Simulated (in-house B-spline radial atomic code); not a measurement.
Ionisation energies along the 8-electron series, configuration [He] 2s2 2p4, as differences of self-consistent energies. Dirac energy differences include first-order Breit, QED and recoil terms. NIST's values go from ground level to ground level; the uncertainty of those that are theory runs from under 0.1 % in few-electron ions to several per cent in heavy many-electron ones. Computed with a radial B-spline atomic code at the basis-set limit: Dirac-Hartree-Fock, average of the configuration, finite nuclei.

| ion | configuration after | ionisation energy (eV) | IE/(q+1)² (eV) | Breit and QED recoil part (eV) | tabulated value (eV) | computed minus tabulated (eV) |
| --- | --- | --- | --- | --- | --- | --- |
| No94+ | [He] 2s2 2p3 | 34966.9 | 3.8744 | -89.226 | 32700 | 2267 |
| Lr95+ | [He] 2s2 2p3 | ? | ? | ? | ? | ? |
| Rf96+ | [He] 2s2 2p3 | 36617.1 | 3.8917 | -96.317 | 34100 | 2517 |
| Db97+ | [He] 2s2 2p3 | ? | ? | ? | ? | ? |
| Sg98+ | [He] 2s2 2p3 | 38324.8 | 3.9103 | -103.96 | 35600 | 2725 |
| Bh99+ | [He] 2s2 2p3 | 39201.2 | 3.9201 | -108 | 36300 | 2901 |
| Hs100+ | [He] 2s2 2p3 | 40093.1 | 3.9303 | -112.2 | 37000 | 3093 |
| Mt101+ | [He] 2s2 2p3 | 41001.0 | 3.9409 | -116.56 | 37800 | 3201 |
| Ds102+ | [He] 2s2 2p3 | 41925.4 | 3.9519 | -121.11 | 38500 | 3425 |

Problem. Fill in the row of Lr95+.

Solution. ionisation energy (eV): 35785.0; IE/(q+1)² (eV): 3.8829; Breit and QED recoil part (eV): -92.706; tabulated value (eV): 33400; computed minus tabulated (eV): 2385.

Problem. Fill in the row of Db97+.

Solution. ionisation energy (eV): 37463.6; IE/(q+1)² (eV): 3.9008; Breit and QED recoil part (eV): -100.06; tabulated value (eV): 34800; computed minus tabulated (eV): 2664.

Where a p, d or f electron is removed, the computed value is a mean over both j, so it misses the tabulated one by a part of the spin-orbit splitting; averaging over terms and missing correlation add to the gap, relatively most at low charge.

Cost: 18 timed runs behind this needed 0.12 to 0.6 s of wall time each (median 0.36 s), on one thread (processor not recorded).
